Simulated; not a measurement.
A short molecular-dynamics run on ZrCp2(ox) (C₁₂H₁₀O₄Zr).

```yaml
crystal:
  periodic: [false, false, false]
  atoms:
    - {symbol: Zr, position_ang: [0.050188, 0.001970, -0.002282]}
    - {symbol: C, position_ang: [-1.953485, 0.192317, 1.546033]}
    - {symbol: C, position_ang: [-1.025974, 1.195306, 1.952237]}
    - {symbol: C, position_ang: [0.129965, 0.539009, 2.480567]}
    - {symbol: C, position_ang: [-0.077073, -0.862319, 2.385534]}
    - {symbol: C, position_ang: [-1.359351, -1.082691, 1.792312]}
    - {symbol: H, position_ang: [-2.947022, 0.368316, 1.116002]}
    - {symbol: H, position_ang: [-1.173557, 2.281538, 1.884664]}
    - {symbol: H, position_ang: [1.032665, 1.035220, 2.857535]}
    - {symbol: H, position_ang: [0.639862, -1.640750, 2.674286]}
    - {symbol: H, position_ang: [-1.816613, -2.060512, 1.590277]}
    - {symbol: C, position_ang: [-1.798863, -0.628109, -1.614263]}
    - {symbol: C, position_ang: [-0.599324, -1.179647, -2.150102]}
    - {symbol: C, position_ang: [0.253563, -0.100449, -2.528500]}
    - {symbol: C, position_ang: [-0.419667, 1.118766, -2.232858]}
    - {symbol: C, position_ang: [-1.685976, 0.797864, -1.660003]}
    - {symbol: H, position_ang: [-2.660393, -1.196534, -1.241554]}
    - {symbol: H, position_ang: [-0.357421, -2.247133, -2.234832]}
    - {symbol: H, position_ang: [1.264695, -0.194660, -2.944024]}
    - {symbol: H, position_ang: [-0.015038, 2.127624, -2.384584]}
    - {symbol: H, position_ang: [-2.446904, 1.518362, -1.333476]}
    - {symbol: O, position_ang: [1.652018, 1.274333, 0.005919]}
    - {symbol: C, position_ang: [2.908078, 0.794587, 0.004164]}
    - {symbol: O, position_ang: [3.922012, 1.448758, -0.004354]}
    - {symbol: C, position_ang: [2.908354, -0.788996, 0.013153]}
    - {symbol: O, position_ang: [3.922346, -1.442672, 0.039283]}
    - {symbol: O, position_ang: [1.652903, -1.269518, -0.011156]}
basis:
  gaussian: {orbitals: def2-SVP}
hamiltonian: {xc: {name: revPBE}, dispersion: d3bjatm}
md: {timestep: 1 fs, n_steps: 25, ensemble: nvt_langevin, temperature: 500, initial_velocities: maxwell_boltzmann, friction: 0.01, seed: 303}
scf: {omitted_lower_state_checks: [starts]}
```

```sh
$ dft run in.yaml --threads 2 --pin off --events-out ev --progress --plain --max-ram 22528MiB --backend cuda --devices 0, --max-vram 18GiB
```

| step | time (fs) | potential energy (eV) | kinetic (eV) | T (K) |
| --- | --- | --- | --- | --- |
| 0 | 0.0 | -22062.7599 | 1.6804 | 481 |
| 1 | 1.0 | -22062.6379 | 1.6079 | 461 |
| 2 | 2.0 | -22062.3906 | 1.3868 | 397 |
| 3 | 3.0 | -22062.1888 | 1.1169 | 320 |
| 4 | 4.0 | -22062.1061 | 1.0011 | 287 |
| 5 | 5.0 | -22062.0716 | 1.0156 | 291 |
| 6 | 6.0 | -22061.9741 | 0.9503 | 272 |
| 7 | 7.0 | -22061.7889 | 0.7899 | 226 |
| 8 | 8.0 | -22061.6360 | 0.6975 | 200 |
| 9 | 9.0 | -22061.6787 | 0.7157 | 205 |
| 10 | 10.0 | -22061.8492 | 0.8941 | 256 |
| 11 | 11.0 | -22061.9368 | 0.9989 | 286 |
| 12 | 12.0 | -22061.8730 | 1.0062 | 288 |
| 13 | 13.0 | -22061.7670 | 0.9051 | 259 |
| 14 | 14.0 | -22061.7702 | 0.9077 | 260 |
| 15 | 15.0 | -22061.8876 | 0.9607 | 275 |
| 16 | 16.0 | -22062.0044 | 1.0698 | 307 |
| 17 | 17.0 | -22062.0004 | 1.1448 | 328 |
| 18 | 18.0 | -22061.8541 | 1.0248 | 294 |
| 19 | 19.0 | -22061.7656 | 0.9026 | 259 |
| 20 | 20.0 | -22061.8804 | 1.0581 | 303 |
| 21 | 21.0 | -22062.0337 | 1.1628 | 333 |
| 22 | 22.0 | -22062.0228 | 1.1707 | 335 |
| 23 | 23.0 | -22061.8745 | 1.0231 | 293 |
| 24 | 24.0 | -22061.7393 | 0.9186 | 263 |
| 25 | 25.0 | -22061.7385 | 0.9246 | 265 |

Velocities are drawn at the set temperature; a run this short doesn't reach equilibrium. Under Langevin dynamics the printed temperature counts 3N degrees of freedom, so it starts below the set value.

In the def2 sets Zr takes a core potential; there is no spin–orbit coupling.

Frames (Å, forces in eV/Å):

```xyz
27
time=0.0 fs
Zr    0.050    0.002   -0.002   -0.178   -0.001    0.004
C    -1.953    0.192    1.546   -0.196    0.031   -0.048
C    -1.026    1.195    1.952   -0.027    0.189    0.013
C     0.130    0.539    2.481    0.147    0.084    0.101
C    -0.077   -0.862    2.386    0.107   -0.135    0.092
C    -1.359   -1.083    1.792   -0.083   -0.174   -0.023
H    -2.947    0.368    1.116    0.029   -0.006    0.008
H    -1.174    2.282    1.885    0.003   -0.025   -0.007
H     1.033    1.035    2.858   -0.025   -0.013   -0.017
H     0.640   -1.641    2.674   -0.020    0.020   -0.011
H    -1.817   -2.061    1.590    0.010    0.026   -0.005
C    -1.799   -0.628   -1.614   -0.169   -0.101    0.047
C    -0.599   -1.180   -2.150    0.033   -0.184   -0.054
C     0.254   -0.100   -2.529    0.171   -0.015   -0.102
C    -0.420    1.119   -2.233    0.057    0.171   -0.070
C    -1.686    0.798   -1.660   -0.144    0.130    0.043
H    -2.660   -1.197   -1.242    0.024    0.018   -0.002
H    -0.357   -2.247   -2.235   -0.005    0.026    0.007
H     1.265   -0.195   -2.944   -0.027    0.002    0.023
H    -0.015    2.128   -2.385   -0.009   -0.025    0.006
H    -2.447    1.518   -1.333    0.020   -0.021    0.000
O     1.652    1.274    0.006   -0.108    0.190   -0.003
C     2.908    0.795    0.004    0.024   -0.036   -0.010
O     3.922    1.449   -0.004    0.224    0.157    0.004
C     2.908   -0.789    0.013    0.025    0.036    0.018
O     3.922   -1.443    0.039    0.224   -0.156   -0.004
O     1.653   -1.270   -0.011   -0.105   -0.188   -0.012
27
time=3.0 fs
Zr    0.057   -0.002   -0.008   -0.478   -0.063    0.302
C    -1.946    0.200    1.556   -0.933    0.499   -0.612
C    -1.011    1.185    1.976   -0.390    0.842   -0.349
C     0.130    0.539    2.470    1.469    0.092    0.951
C    -0.059   -0.850    2.395   -0.696   -1.630   -0.112
C    -1.364   -1.076    1.832    0.590    1.542   -0.234
H    -2.904    0.462    1.017    0.709   -0.547    0.716
H    -1.111    2.275    1.948   -0.183    0.073   -0.151
H     1.028    1.035    2.865   -0.090   -0.004   -0.077
H     0.569   -1.722    2.673    0.160    0.706    0.008
H    -1.800   -1.997    1.560   -0.626   -1.581   -0.223
C    -1.796   -0.624   -1.637   -1.165   -1.067    0.953
C    -0.580   -1.196   -2.139    0.109    0.877   -0.381
C     0.265   -0.076   -2.534    0.640   -2.289   -0.007
C    -0.420    1.094   -2.218    1.239    3.038   -0.894
C    -1.696    0.813   -1.671   -1.542    0.567    1.172
H    -2.670   -1.216   -1.167    1.193    0.836   -0.808
H    -0.319   -2.255   -2.252   -0.106   -0.004    0.100
H     1.314   -0.192   -2.923   -0.873    0.284    0.236
H     0.100    2.092   -2.442   -1.061   -0.969    0.542
H    -2.494    1.550   -1.218    1.537   -1.253   -1.065
O     1.642    1.271    0.017   -0.278    0.163   -0.015
C     2.893    0.789    0.003    0.677    0.450   -0.229
O     3.894    1.471   -0.012    0.096   -0.189    0.051
C     2.906   -0.798   -0.010   -0.474    1.067    0.419
O     3.891   -1.464    0.052    1.724   -0.804   -0.101
O     1.669   -1.254   -0.006   -1.250   -0.636   -0.192
27
time=7.0 fs
Zr    0.065   -0.007   -0.014   -1.099    0.007    0.600
C    -1.930    0.214    1.561    0.241    0.164    0.080
C    -0.995    1.183    2.005   -0.322    1.480   -0.437
C     0.147    0.540    2.471    1.315   -1.036    1.099
C    -0.043   -0.869    2.401   -1.629   -0.138   -0.381
C    -1.367   -1.063    1.874   -0.481   -0.708   -1.607
H    -2.795    0.494    0.971   -0.712   -0.318    0.171
H    -1.076    2.284    2.025   -0.231   -0.223   -0.284
H     1.018    1.031    2.886    0.419    0.244    0.104
H     0.514   -1.754    2.664    0.988   -0.055    0.336
H    -1.823   -2.023    1.498    0.420    0.564    0.639
C    -1.799   -0.628   -1.657    1.460    0.732   -0.066
C    -0.555   -1.206   -2.129   -0.118    1.563   -0.558
C     0.288   -0.067   -2.537   -1.316   -2.960    0.891
C    -0.408    1.085   -2.210   -0.316    1.025   -0.397
C    -1.720    0.837   -1.677    2.140   -2.952   -0.591
H    -2.572   -1.182   -1.170   -0.990   -0.610    0.257
H    -0.266   -2.258   -2.243   -0.228   -0.052    0.133
H     1.306   -0.155   -2.888    0.499    0.119   -0.319
H     0.163    1.947   -2.458   -0.092    1.889    0.149
H    -2.422    1.462   -1.198   -1.033    1.259    0.318
O     1.624    1.270    0.026   -0.223    0.183   -0.051
C     2.875    0.789   -0.004    1.019    0.821   -0.419
O     3.859    1.499   -0.021    0.145   -0.428    0.081
C     2.896   -0.797   -0.038    0.403    0.794    0.886
O     3.864   -1.494    0.066    1.512   -0.316   -0.284
O     1.668   -1.234   -0.005   -1.771   -1.046   -0.351
27
time=10.0 fs
Zr    0.072   -0.011   -0.019   -1.658    0.135    0.833
C    -1.913    0.229    1.569    0.198   -0.190    0.199
C    -0.983    1.190    2.021    0.272    1.022   -0.222
C     0.171    0.535    2.482    1.040   -1.120    1.032
C    -0.043   -0.893    2.402   -1.248    1.172   -0.177
C    -1.369   -1.052    1.893   -0.253   -0.693   -1.739
H    -2.787    0.464    0.982   -0.833   -0.084    0.078
H    -1.075    2.280    2.060   -0.184    0.116   -0.297
H     1.055    1.036    2.910   -0.104   -0.121   -0.157
H     0.538   -1.751    2.677    0.956   -0.361    0.311
H    -1.809   -1.991    1.483    0.150    0.189    0.580
C    -1.789   -0.627   -1.670    1.260    0.352    0.151
C    -0.534   -1.202   -2.131   -0.351    1.292   -0.502
C     0.299   -0.080   -2.539   -1.170   -1.663    0.870
C    -0.396    1.089   -2.207   -0.145    1.059   -0.551
C    -1.724    0.832   -1.683    1.913   -2.049   -0.323
H    -2.546   -1.215   -1.178   -0.822   -0.386    0.131
H    -0.243   -2.253   -2.208   -0.208   -0.168    0.049
H     1.323   -0.094   -2.891    0.403   -0.165   -0.268
H     0.192    1.967   -2.456   -0.548    1.140    0.322
H    -2.438    1.478   -1.192   -0.358    0.571   -0.137
O     1.609    1.265    0.033    0.059    0.352   -0.098
C     2.869    0.801   -0.011    0.419    0.329   -0.426
O     3.835    1.518   -0.029    0.759   -0.049    0.064
C     2.889   -0.792   -0.052    1.462   -0.118    1.169
O     3.856   -1.516    0.073    0.377    0.657   -0.478
O     1.659   -1.222   -0.007   -1.386   -1.220   -0.410
27
time=14.0 fs
Zr    0.079   -0.017   -0.025   -2.156    0.311    1.081
C    -1.891    0.246    1.588   -1.216   -0.248   -0.500
C    -0.969    1.209    2.046    0.950    0.056   -0.085
C     0.204    0.517    2.504   -0.083   -0.548    0.568
C    -0.051   -0.916    2.406    1.440    0.473    0.948
C    -1.361   -1.038    1.894    0.503    0.110   -0.947
H    -2.843    0.386    1.016    0.475    0.143    0.709
H    -1.080    2.290    2.071   -0.067    0.378   -0.197
H     1.087    1.021    2.949   -0.257   -0.325   -0.281
H     0.668   -1.752    2.734   -1.028    1.153   -0.562
H    -1.778   -1.944    1.530   -0.758   -1.318   -0.157
C    -1.768   -0.631   -1.681   -1.417   -1.579    1.493
C    -0.513   -1.178   -2.141   -0.831   -1.060   -0.174
C     0.300   -0.115   -2.542    0.977    1.975   -0.045
C    -0.389    1.105   -2.211    0.333    1.132   -0.660
C    -1.710    0.804   -1.689    0.198    0.710    0.514
H    -2.607   -1.307   -1.196    1.420    1.381   -1.030
H    -0.234   -2.247   -2.161   -0.223    0.196   -0.089
H     1.350   -0.032   -2.929   -0.750   -0.665    0.236
H     0.124    2.104   -2.409   -0.931   -0.903    0.389
H    -2.462    1.556   -1.219    1.121   -1.263   -0.996
O     1.596    1.261    0.039    0.259    0.589   -0.156
C     2.863    0.827   -0.024   -1.020   -1.116   -0.257
O     3.805    1.540   -0.044    2.291    1.076   -0.015
C     2.899   -0.783   -0.054    0.840   -0.993    1.192
O     3.854   -1.537    0.078   -0.366    1.352   -0.550
O     1.634   -1.220   -0.012    0.298   -1.016   -0.430
27
time=17.0 fs
Zr    0.082   -0.020   -0.028   -2.419    0.281    1.131
C    -1.889    0.254    1.607   -0.247   -0.045   -0.031
C    -0.947    1.227    2.062    0.546   -0.312   -0.178
C     0.222    0.504    2.523   -1.101   -0.463   -0.031
C    -0.046   -0.931    2.414    0.687    2.490    0.478
C    -1.350   -1.027    1.882   -0.400   -2.541   -1.122
H    -2.859    0.353    1.106   -0.057    0.437    0.211
H    -1.085    2.322    2.078    0.129   -0.212   -0.136
H     1.096    0.992    2.955    0.289   -0.066   -0.014
H     0.689   -1.658    2.756   -0.130   -0.517   -0.158
H    -1.813   -2.024    1.581    0.241    1.095    0.394
C    -1.761   -0.647   -1.682    0.106    0.069    0.521
C    -0.506   -1.175   -2.151   -1.202   -1.598    0.082
C     0.303   -0.130   -2.547    0.296    3.386    0.190
C    -0.381    1.121   -2.216   -0.896   -1.092   -0.109
C    -1.696    0.788   -1.690    2.083   -0.936   -0.812
H    -2.563   -1.266   -1.270   -0.189   -0.012   -0.032
H    -0.231   -2.242   -2.141   -0.129    0.122   -0.187
H     1.311   -0.036   -2.930    0.535   -0.696   -0.198
H    -0.014    2.141   -2.339    0.241    0.114   -0.128
H    -2.387    1.520   -1.340   -0.982    0.559    0.339
O     1.588    1.262    0.042    0.473    0.703   -0.188
C     2.855    0.846   -0.032   -0.903   -1.437   -0.052
O     3.800    1.558   -0.055    2.170    1.062   -0.071
C     2.909   -0.790   -0.042   -0.289   -0.568    0.825
O     3.852   -1.545    0.077    0.027    1.043   -0.380
O     1.619   -1.228   -0.022    1.121   -0.867   -0.346
27
time=21.0 fs
Zr    0.083   -0.024   -0.030   -2.523    0.026    1.193
C    -1.894    0.267    1.630    1.014   -0.026    0.432
C    -0.917    1.243    2.077   -0.089   -0.568   -0.348
C     0.232    0.486    2.550   -0.858    0.191   -0.258
C    -0.037   -0.929    2.425    0.020    2.772    0.094
C    -1.333   -1.033    1.855   -0.183   -1.022   -0.119
H    -2.893    0.400    1.228   -0.303    0.364   -0.130
H    -1.061    2.355    2.054    0.279   -0.761    0.007
H     1.143    0.927    2.970    0.076    0.012   -0.079
H     0.713   -1.598    2.793    0.242   -1.222   -0.014
H    -1.828   -2.004    1.712   -0.190    0.134   -0.220
C    -1.745   -0.664   -1.678    0.179    0.372    0.114
C    -0.506   -1.190   -2.156   -0.703   -0.451   -0.001
C     0.303   -0.113   -2.544    0.538    1.982    0.085
C    -0.382    1.128   -2.218   -0.630   -0.951   -0.140
C    -1.659    0.759   -1.696    0.091    0.341   -0.395
H    -2.601   -1.230   -1.361   -0.609   -0.529    0.342
H    -0.222   -2.246   -2.125    0.026   -0.134   -0.279
H     1.311   -0.140   -2.952    0.377   -0.236   -0.054
H    -0.166    2.198   -2.289    0.773   -0.094   -0.363
H    -2.403    1.536   -1.476   -0.250   -0.360    0.288
O     1.582    1.257    0.040    0.586    0.875   -0.187
C     2.839    0.855   -0.044    1.979    0.108    0.198
O     3.817    1.589   -0.070   -0.617   -0.926   -0.081
C     2.918   -0.810   -0.018   -1.891    0.860    0.124
O     3.847   -1.548    0.065    1.330   -0.058   -0.049
O     1.611   -1.246   -0.036    1.335   -0.699   -0.159
27
time=25.0 fs
Zr    0.080   -0.029   -0.030   -2.084   -0.048    1.095
C    -1.882    0.274    1.657    0.097    0.440    0.055
C    -0.891    1.250    2.076    0.065   -2.356   -0.223
C     0.243    0.470    2.574    0.041    1.547   -0.236
C    -0.024   -0.894    2.438    1.585   -1.447    0.765
C    -1.306   -1.041    1.828   -0.952   -0.207    0.446
H    -2.946    0.484    1.345    1.021   -0.151    0.064
H    -0.992    2.316    1.995    0.029    0.872    0.082
H     1.197    0.861    2.977   -0.325    0.107   -0.210
H     0.765   -1.680    2.811   -1.706    1.070   -0.919
H    -1.904   -1.967    1.837    0.212    0.025   -0.435
C    -1.728   -0.667   -1.676   -2.360   -1.610    0.475
C    -0.512   -1.212   -2.159    0.572    0.702   -0.300
C     0.314   -0.071   -2.536    1.190   -1.224   -0.359
C    -0.394    1.121   -2.224    0.844    1.397   -0.708
C    -1.628    0.744   -1.707   -2.744    1.352    0.284
H    -2.705   -1.244   -1.418    1.704    0.816   -0.160
H    -0.179   -2.269   -2.149   -0.225    0.336   -0.215
H     1.335   -0.240   -2.986   -0.755    0.550    0.531
H    -0.199    2.229   -2.319    0.563   -1.168   -0.211
H    -2.465    1.518   -1.571    0.960   -1.202    0.263
O     1.586    1.263    0.043    0.595    0.580   -0.189
C     2.847    0.854   -0.052    2.629    0.977    0.377
O     3.832    1.613   -0.087   -1.800   -1.995   -0.071
C     2.901   -0.821    0.001   -0.571    0.400   -0.264
O     3.855   -1.551    0.053    0.573    0.494    0.055
O     1.619   -1.276   -0.051    0.842   -0.258    0.007
```

It took 81 s on 2 threads of AMD EPYC 7R13 on a shared host and a share (18 GiB) of an NVIDIA H100 80GB HBM3, peak host memory 1 GiB.
